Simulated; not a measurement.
All-electron atom: the lawrencium ion Lr3+ in [Rn] 5f13 6d1 (not the ground configuration).

All-electron calculation, scalar-relativistic Kohn-Sham, SCAN, spin-unpolarised, spherical densities, finite nucleus; meta-GGA in the generalised Kohn-Sham scheme; Fermi nuclear charge, rms radius 5.95 fm (estimated from 0.836 A^(1/3) + 0.57 fm). Program: a radial shooting solver on a logarithmic mesh with Libxc functionals.

Energy parts (eV):
part                       energy
total                 -1020303.02
kinetic                1268434.60
electron-nucleus      -2642941.31
Hartree                 370047.54
exchange-correlation    -15843.84

Orbitals (lengths in bohr, moments of r in powers of bohr; r(max) is where P^2 peaks; r(90%) holds 90 % of the orbital's charge):
orbital  occ.  eigenvalue (eV)  r(90%)       <r^4>    r(max)      <r^2>
1s          2        -153934.2  0.0215   1.045e-07  0.006490  0.0001868
2s          2        -30187.78  0.0753  0.00001343   0.04012   0.002745
2p          6        -23911.82  0.0760  0.00001404   0.03565   0.002640
3s          2        -7928.736   0.183   0.0004724    0.1146    0.01766
3p          6        -6224.873   0.196   0.0006258    0.1204    0.01998
3d         10        -4996.298   0.186   0.0004944   0.09927    0.01687
4s          2        -2180.526   0.380    0.009037    0.2543    0.07966
4p          6        -1625.576   0.420     0.01345    0.2774    0.09635
4d         10        -1155.069   0.444     0.01649    0.2799     0.1042
4f         14        -689.9630   0.443     0.01623    0.2387    0.09729
5s          2        -535.7457   0.754      0.1431    0.5145     0.3209
5p          6        -356.7732   0.863      0.2448    0.5792     0.4161
5d         10        -192.6082    1.01      0.4568    0.6417     0.5534
6s          2        -100.4293    1.66       3.324     1.070      1.523
6p          6         -58.9360    2.11       8.592     1.302      2.414
5f         13         -43.0630    1.50       2.341    0.7571      1.097
6d          1         -25.5697    3.17       42.93     1.802      5.192

The highest occupied level is 6d at -25.570 eV. Summed over all electrons, <r^2> = 49.14 bohr^2, which gives a Langevin (diamagnetic) susceptibility term of -38.9 x 10^-6 cm^3/mol.

Time and hardware: the calculation behind this took 0.46 s on one thread (processor not recorded).
